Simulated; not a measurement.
Results of a calculation; reference values are marked as such.
Species: neutral copernicium. Configuration: [Rn] 5f14 6d10 7s2 (a chosen configuration; the ground configuration is not known). Code: a radial shooting solver on a logarithmic mesh with Libxc functionals. Model: Dirac Kohn-Sham, PBE, spin-unpolarised, spherical densities, finite nucleus; Fermi nuclear charge, rms radius 6.07 fm (estimated from 0.836 A^(1/3) + 0.57 fm).

Normalised radial functions P(r) = r R(r) (large component), r in bohr:

```
   r/bohr * 5f7/2, o 6d3/2 (the largest magnitude, 1.3, reaches the edge; | marks zero, & curves that meet)
 0.001546                             &
 0.002478                             &
 0.003941                             &
 0.006268                             &
  0.01005                             &
  0.01598                             *o
  0.02542                             * o
  0.04043                             |* o
  0.06481                             |   *o
   0.1031                             | o       *
   0.1639                        o    |               *
   0.2628                          o  |      *
    0.418            *                |       o
   0.6648  *                          | o
    1.057             o*              |
    1.695             o            *  |
    2.696                     o       *
    4.288                           o *
    6.874                             &
```

5f7/2: eigenvalue -68.786 eV, 1 radial node at r = 0.304 bohr, <r> = 0.720 bohr, 90 % of the charge inside 1.09 bohr. 6d3/2: eigenvalue -10.154 eV, 3 radial nodes at r = 0.115, 0.295, 0.692 bohr, <r> = 1.67 bohr, 90 % of the charge inside 2.53 bohr.

The calculation behind this took 0.28 s (wall time) on one thread (processor not recorded).
